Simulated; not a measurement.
All-electron atom: At62+ in [Ar] 3d5 (the NIST ground configuration). Calculated with a radial shooting solver on a logarithmic mesh with Libxc functionals: Dirac Kohn-Sham, PBE, spin-unpolarised, spherical densities, point nucleus; open shells fill j = l - 1/2 first.

Spin-orbit splittings of the eigenvalues, e(l+1/2) - e(l-1/2), with zeta = 2 splitting/(2l+1) and mean radii in bohr:

shell  occ.  splitting (eV)  zeta (eV)  <r> j=l-1/2  <r> j=l+1/2
2p        6            2627       1751      0.05169      0.06084
3p        6           655.6      437.1       0.1488       0.1635
3d        5           143.9      57.54       0.1403       0.1447

The run behind this took 5 s of wall time on one thread (processor not recorded).
